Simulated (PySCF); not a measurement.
Positional isomers: benzothiophene methyl+silyl. All species are isolated molecules in the gas phase. Strings in code marks are SMILES.

The HOMO–LUMO gap from two functionals at the same geometries (B3LYP-D3(BJ)/def2-SVP), both in PySCF: PBE-D3(BJ)/def2-TZVP and M06-2X/def2-TZVP. 

```
species                       PBE-D3(BJ)/def2-TZVP (eV)  M06-2X/def2-TZVP (eV)
----------------------------  -------------------------  ---------------------
`Cc1c([SiH3])ccc2ccsc12`                           3.47                   6.89
`Cc1c([SiH3])ccc2sccc12`                           3.63                   7.11
`c1(c(c2c(cccc2)s1)C)[SiH3]`                       3.41                   6.85
`Cc1cc([SiH3])c2sccc2c1`                           3.62                   7.10
`c1(cc([SiH3])cc2ccsc21)C`                         3.71                   7.18
`Cc1cc2c([SiH3])cccc2s1`                           3.57                   7.01
`Cc1cc2cc([SiH3])ccc2s1`                           3.73                   7.22
`c1(C)sc2c(cccc2[SiH3])c1`                         3.65                   7.14
`Cc1cc2sccc2cc1[SiH3]`                             3.72                   7.23
`c12c(ccc([SiH3])c2ccs1)C`                         3.55                   6.99
```

Over these rows, drawn at random from the members with no instability flagged (it was tested for open shells, ions and some series alone), PBE minus M06-2X: mean -3.47 eV, from -3.51 eV to -3.41 eV.
